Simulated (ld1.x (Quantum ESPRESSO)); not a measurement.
Plane-wave convergence, TM semilocal potential for Li

ld1.x (Quantum ESPRESSO) 7.5 input, shortened:

```
&input
   title='Li', zed=3., rel=1, dft='PBE', iswitch=3,
   config='[He] 2s1 2p0 3d-2'
 /
 &inputp
   pseudotype=1, tm=.true., lloc=0,
   nlcc=.false.
 /
3
2P  2  1   0.00   0.00  4.20  4.20  0.0
3D  3  2  -2.00   0.20  3.25  3.25  0.0
1S  1  0   2.00   0.00  0.40  0.40  0.0
 &test
   configts(1)='1s2 2s1 2p0'
 /
```

Occupied shells without a wave of their own: 2s. They enter only through the test configuration that unscreens the potential.

The pseudo-atom Hamiltonian at the reference potential is diagonalised in spherical Bessel functions j_l(qr) that vanish at 20 bohr, with q² up to the cutoff. All-electron valence levels (Ry): 2p -0.0801, 1s -3.8112, 2s -0.2112.

Question: How do the lowest levels (Ry) of each channel move with the cutoff, and are there ghosts?

Answer:

```
cutoff (Ry)     p #1    d #1    d #2     s #1     s #2    s #3  Σ f·Δε (mRy)
          8  -0.0800  0.0439  0.1355  -1.7135  -0.1262  0.0251        4282.0
         15  -0.0801  0.0439  0.1355  -2.1758  -0.1494  0.0188        3334.3
         25  -0.0801  0.0439  0.1355  -2.5972  -0.1682  0.0142        2472.6
         35  -0.0801  0.0439  0.1355  -2.8782  -0.1791  0.0117        1899.7
         50  -0.0801  0.0439  0.1355  -3.1603  -0.1894  0.0095        1325.3
         70  -0.0801  0.0439  0.1355  -3.3627  -0.1966  0.0080         913.1
        100  -0.0801  0.0439  0.1355  -3.5392  -0.2025  0.0069         554.4
        140  -0.0801  0.0439  0.1355  -3.6720  -0.2068  0.0060         284.4
        180  -0.0801  0.0439  0.1355  -3.7381  -0.2089  0.0056         150.2
        260  -0.0801  0.0439  0.1355  -3.7929  -0.2106  0.0052          38.7
        400  -0.0801  0.0439  0.1355  -3.8120  -0.2112  0.0051           0.0
```

Result: no extra level below or beside the all-electron valence levels (p, d, s tested); the semilocal form is local in each channel, so this says nothing of the separable form that plane-wave codes build from it; 10 mRy is reached at over 300 Ry and 1 mRy at over 300 Ry.

Run time: the calculation behind this took 0.51 s of wall time on one thread (processor not recorded).
